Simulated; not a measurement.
Isolated molecules relaxed with PBE0-D4/def2-TZVP; ΔE leaves out vibrations. CBS: MP2 limit from def2 TZ/QZ plus the TZ coupled-cluster correction, frozen cores. This one scheme is used for every species. DFT in def2-TZVPP. Each species was taken in one conformer, which may not be the lowest.

Consider the ligand exchange at a B–C bond: `BCS` + `C=CCN` → `BNCC=C` + CH₃SH.

CCSD(T)/CBS gives -163.7 kJ/mol.

**Question.** Another level gave -169.5 kJ/mol. Which?
A. CAM-B3LYP/def2-TZVPP
B. PBE-QIDH/def2-TZVPP
C. HF/def2-TZVPP
D. LDA (SPW92)/def2-TZVPP

**Answer.** A. CAM-B3LYP -169.5, PBE-QIDH -164.8, LDA (SPW92) -174.9, HF/def2-TZVPP -159.7 kJ/mol.

Largest T1 diagnostic among the species: 0.012.

In def2-TZVPP, CCSD(T) changes the Hartree–Fock value by −6.2 kJ/mol (the triples alone add −2.0 kJ/mol) and MP2 changes it by −8.0 kJ/mol. From BLYP to BHLYP (50 % exact exchange), in def2-TZVPP and without D4, ΔE moves by +3.2 kJ/mol. At CCSD(T), def2-SVP lies −19.9 kJ/mol from the extrapolated value and def2-TZVPP −2.1 kJ/mol.

CCSD(T)/CBS has its own doubt, a few kJ/mol and more with outer-core shells, so smaller differences from it don't rank the levels.

Wall times of runs on species here (6 to 13 atoms): CCSD(T)/def2-SVP single point (4 runs), 0.2 to 6 s each; PBE0-D4/def2-TZVP vibrational analysis (4 runs), 7.5 s to 2.8 min each. They ran on 2 to 4 threads of Arm Neoverse V1 or Intel Xeon 6975P-C (where recorded). Some hosts were shared with other jobs. The program was a development build.
